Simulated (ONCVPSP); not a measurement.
**Building the ONCV potential for Pt (Z = 78) (LDA (Perdew-Wang 92), scalar-relativistic).**

Pt, optimised norm-conserving Vanderbilt (ONCV), made with ONCVPSP 4.0.1 (LDA (Perdew-Wang 92), scalar-relativistic). Core [Xe] 4f14, reference 5d10. Waves: s scattering state at 0.05 Ha: rc 1.65 bohr, ncon 4, nbas 7, qcut 4 1/bohr, 2 projectors, debl 3 Ha; p scattering state at 0.05 Ha: rc 1.95 bohr, ncon 4, nbas 9, qcut 4.2 1/bohr, 3 projectors, debl 3.2 Ha; 5d: rc 2.15 bohr, ncon 3, nbas 7, qcut 7.2 1/bohr, 2 projectors, debl 0.9 Ha. Local part: polynomial inside 1.35 bohr (lpopt 1, dvloc0 0 Ha). Core correction: Teter function, fcfact 3.75, rcfact 1.5.

Q: Is a potential produced?

A: No. ONCVPSP 4.0.1 stopped with "optimize: ERROR ps0norm > uunorm, code will stop": the continuity conditions at rc already need more norm inside rc than the all-electron wave has, so norm conservation cannot be met. It happened in the s channel.

The ONCVPSP run behind this lasted 0.43 s of wall time on one thread (processor not recorded).
